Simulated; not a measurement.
The numbers below are computed, except where a source is named.
All-electron atom: Bh12+ in [Rn] 5f8 6d1 (not the ground configuration). Code: a radial shooting solver on a logarithmic mesh with Libxc functionals. Model: Dirac Kohn-Sham, BLYP, spin-unpolarised, spherical densities, point nucleus; open shells fill j = l - 1/2 first.

Unscreened Slater integrals over Kohn-Sham orbitals (cm^-1). Large and small components are both included. Empty in this configuration: 6d5/2.

F0(6d3/2,6d3/2): 147110
F2(6d3/2,6d3/2): 80710
F0(6d3/2,6p3/2): 155670
F2(6d3/2,6p3/2): 84041
G1(6d3/2,6p3/2): 103590
G3(6d3/2,6p3/2): 66493
F0(6d3/2,5f7/2): 175350
F2(6d3/2,5f7/2): 64798
G3(6d3/2,5f7/2): 22156
G5(6d3/2,5f7/2): 18324
F0(6d3/2,5f5/2): 175930
F2(6d3/2,5f5/2): 63919
G1(6d3/2,5f5/2): 22262
G3(6d3/2,5f5/2): 21280
F0(6d3/2,6d5/2): 144750
F2(6d3/2,6d5/2): 79313
G2(6d3/2,6d5/2): 78944
G4(6d3/2,6d5/2): 54832
F0(6p3/2,6p3/2): 166730
F2(6p3/2,6p3/2): 92098
F0(6p3/2,5f7/2): 193460
F2(6p3/2,5f7/2): 80018
G2(6p3/2,5f7/2): 34911
G4(6p3/2,5f7/2): 29149
F0(6p3/2,5f5/2): 194220
F2(6p3/2,5f5/2): 79098
G2(6p3/2,5f5/2): 33236
G4(6p3/2,5f5/2): 27993
F0(6p3/2,6d5/2): 152680
F2(6p3/2,6d5/2): 81427
G1(6p3/2,6d5/2): 97348
G3(6p3/2,6d5/2): 62631
F0(5f7/2,5f7/2): 262690
F2(5f7/2,5f7/2): 135490
F4(5f7/2,5f7/2): 91032
F6(5f7/2,5f7/2): 67939
F0(5f7/2,5f5/2): 264990
F2(5f7/2,5f5/2): 136550
F4(5f7/2,5f5/2): 91725
G2(5f7/2,5f5/2): 136170
G4(5f7/2,5f5/2): 91512
G6(5f7/2,5f5/2): 68301
F0(5f7/2,6d5/2): 170880
F2(5f7/2,6d5/2): 61260
F4(5f7/2,6d5/2): 33022
G1(5f7/2,6d5/2): 20369
G3(5f7/2,6d5/2): 19836
G5(5f7/2,6d5/2): 16580
F0(5f5/2,5f5/2): 267370
F2(5f5/2,5f5/2): 137740
F4(5f5/2,5f5/2): 92535
F0(5f5/2,6d5/2): 171430
F2(5f5/2,6d5/2): 60415
F4(5f5/2,6d5/2): 32295
G1(5f5/2,6d5/2): 19330
G3(5f5/2,6d5/2): 19067
G5(5f5/2,6d5/2): 16003
F0(6d5/2,6d5/2): 142550
F2(6d5/2,6d5/2): 78253
F4(6d5/2,6d5/2): 54338

Cost: the calculation behind this took 0.21 s (wall time) on one thread (processor not recorded).
